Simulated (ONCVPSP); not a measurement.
Cutoff test, Cu (Z = 29), ONCV

```json
{
  "Element": "Cu",
  "Generator": "ONCVPSP 4.0.1",
  "Type": "optimised norm-conserving Vanderbilt (ONCV)",
  "Functional": "PBEsol",
  "Relativity": "scalar-relativistic",
  "Frozen core": "[Ar]",
  "Valence charge": "11",
  "Reference configuration": "3d10 4s1",
  "Partial waves": "4s: rc 1.85 bohr, ncon 4, nbas 7, qcut 3.8 1/bohr, 3 projectors, debl 2.3 Ha; p scattering state at 0.38 Ha: rc 1.85 bohr, ncon 4, nbas 7, qcut 5 1/bohr, 1 projector; 3d: rc 1.00 bohr, ncon 5, nbas 9, qcut 9.1 1/bohr, 2 projectors, debl 0.4 Ha",
  "Local potential": "polynomial inside 0.80 bohr (lpopt 5, dvloc0 1 Ha)",
  "Core correction": "Teter function, fcfact 2.75, rcfact 1.4"
}
```

Question: For each optimised wave give the share of its norm inside rc, the residual kinetic energy above qcut (Ha) and the cutoffs (Ha) for errors of 10, 1, 0.1 and 0.01 mHa per electron.

Answer:

| wave | norm inside rc | residual KE | 10 mHa | 1 mHa | 0.1 mHa | 0.01 mHa |
| --- | --- | --- | --- | --- | --- | --- |
| 4s | 0.181 | 1.0e-04 | 3.3 | 5.4 | 7.3 | 15.1 |
| s projector 2 | 0.121 | 3.2e-03 | 5.9 | 32.0 | 49.0 | 59.0 |
| s projector 3 | 0.131 | 1.4e-01 | 16.7 | 40.3 | 63.8 | 71.5 |
| p projector 1 | 0.082 | 8.5e-05 | 1.3 | 4.1 | 11.7 | 40.0 |
| 3d | 0.597 | 2.1e-01 | 251.2 | 297.3 | 326.4 | 505.7 |
| d projector 2 | 0.026 | 9.5e-03 | 41.0 | 149.1 | 358.9 | 397.1 |

The occupied waves need 297 Ha and 326 Ha for 1 and 0.1 mHa. Note: ghosts flagged at negative energy: p at -15.4 eV; GHOST(+) flagged for s at 39.8 eV, d at 166.9 eV. A true bound ghost makes a file unfit for plane-wave use. 2 of 4 tests not solved or not reliable.

Run time: the ONCVPSP run behind this needed 2.7 s of wall time on one thread (processor not recorded).
